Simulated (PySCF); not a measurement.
Spin states of SiAt⁺

Unrestricted PBE0; Si def2-SVPD, At def2-SVPD with ECP60; scalar-relativistic core potentials (PySCF 2.14). Outer shells of the fragments: Si+ 3s2 3p1; At 5d10 6s2 6p5.

Followed along the bond (rough minima from three points):

```
2Ms+1  unpaired  ⟨S²⟩ at the start  R at minimum (Å)  Te (eV)
    1      none               0.00              2.43     0.00
    3      π ↑↑               2.01  none in the scan   ≤ 2.35
```

Solutions found at the starting distance of 2.640 Å, counted from the lowest of them; the search is not exhaustive and high or unbound solutions are not listed, so other states can lie among these:

| 2Ms+1 | unpaired | term | E (eV) | ⟨S²⟩ | ⟨Lz²⟩ | μ (D) |
| --- | --- | --- | --- | --- | --- | --- |
| 1 | none | ¹Σ⁺ | 0.00 | 0.00 | 0.00 | -6.48 |
| 3 | π ↑↑ | mixed | 2.16 | 2.01 | 2.01 | -3.45 |
| 3 | π ↑↑ | mixed | 2.35 | 2.01 | 2.01 | -3.59 |
| 1 | π ↑↓ | mixed | 2.38 | 1.01 | 2.01 | -3.62 |
| 3 | σ ↑, π ↑ | ³Π | 2.55 | 2.01 | 1.01 | -5.72 |
| 1 | σ ↓, π ↑ | mixed | 2.86 | 1.02 | 1.01 | -5.48 |

A term symbol is given only where ⟨S²⟩ and ⟨Lz²⟩ are close to those of a pure state; real π, δ and φ orbitals otherwise mix terms. A positive dipole points towards At; it is taken about the centre of mass and depends on that origin.

These are scalar-relativistic numbers at best; spin–orbit coupling would shift them, the dissociation energy most. Counting both spins, an empty level lies below a filled one in some of these solutions, because spin and occupation are held.

The PySCF run behind this (2 atoms in its input) took 5.7 s of wall time on one thread of Intel Xeon 6975P-C (Granite Rapids). The host was shared, so the time is rough.
